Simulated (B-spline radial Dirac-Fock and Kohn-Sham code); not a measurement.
Form factor and incoherent scattering function of Ds⁶⁸⁺

System: darmstadtium as Ds⁶⁸⁺, 1s2 2s2 2p6 3s2 3p6 3d10 4s2 4p6 4d6 (predicted ground configuration).

Input file task.json (cfg lists n, l and occupation; rrms is the nuclear radius in fm):

```json
{"items": [{
  "Z": 110,
  "q": 68,
  "cfg": [[1, 0, 2], [2, 0, 2], [2, 1, 6], [3, 0, 2], [3, 1, 6], [3, 2, 10], [4, 0, 2], [4, 1, 6], [4, 2, 6]],
  "A": 282,
  "rrms": 6.0522,
  "do": ["scatter"],
  "s": [0.0, 0.07, 0.08, 0.09, 0.11, 0.13, 0.16, 0.18, 0.22, 0.26, 0.31, 0.37, 0.44, 0.52, 0.62, 0.73, 0.87, 1.03, 1.23, 1.46, 1.73, 2.06, 2.44],
  "pz": [0, 0.1, 0.2, 0.3, 0.4, 0.5, 0.6, 0.8, 1.0, 1.2, 1.4, 1.6, 1.8, 2.0, 2.5, 3.0, 4.0, 5.0, 7.0, 10.0, 15.0, 20.0, 30.0, 40.0, 60.0, 100.0],
  "hv_scatter": [1000, 2000, 5000, 17479.3, 20000, 50000, 100000, 200000]
}]}
```

Run with: `python xray_run.py task.json out`

These are calculated numbers from a radial finite-basis atomic code; the model is relativistic Hartree-Fock (Dirac-Fock) wave functions, averaged over the configuration. f₀ is the Fourier transform of the spherical electron density, S the Waller-Hartree incoherent function, and s = sin θ/λ. The electron scattering factor follows from the Mott-Bethe formula f_e = 0.023934 Å⁻¹·(Z − f₀)/s².

| s (Å⁻¹) | f₀ | S | f_e (Å) |
| --- | --- | --- | --- |
| 0 | 42.000 | 0.000 | – |
| 0.07 | 41.957 | 0.038 | 332.354 |
| 0.08 | 41.944 | 0.049 | 254.507 |
| 0.09 | 41.929 | 0.062 | 201.136 |
| 0.11 | 41.895 | 0.093 | 134.713 |
| 0.13 | 41.853 | 0.129 | 96.511 |
| 0.16 | 41.778 | 0.196 | 63.783 |
| 0.18 | 41.719 | 0.247 | 50.439 |
| 0.22 | 41.581 | 0.367 | 33.833 |
| 0.26 | 41.417 | 0.510 | 24.282 |
| 0.31 | 41.175 | 0.720 | 17.141 |
| 0.37 | 40.833 | 1.014 | 12.092 |
| 0.44 | 40.366 | 1.412 | 8.609 |
| 0.52 | 39.747 | 1.931 | 6.218 |
| 0.62 | 38.857 | 2.664 | 4.430 |
| 0.73 | 37.748 | 3.556 | 3.245 |
| 0.87 | 36.176 | 4.780 | 2.334 |
| 1.03 | 34.222 | 6.246 | 1.710 |
| 1.23 | 31.657 | 8.094 | 1.239 |
| 1.46 | 28.705 | 10.152 | 0.913 |
| 1.73 | 25.452 | 12.416 | 0.676 |
| 2.06 | 22.018 | 14.949 | 0.496 |
| 2.44 | 18.913 | 17.574 | 0.366 |

f₀ starts at the number of electrons, 42, and has fallen to half at s ≈ 2.18 Å⁻¹. The sum of ⟨r²⟩ over the electrons is 1.184 bohr². For an ion f_e diverges as s goes to zero, because of the net charge.
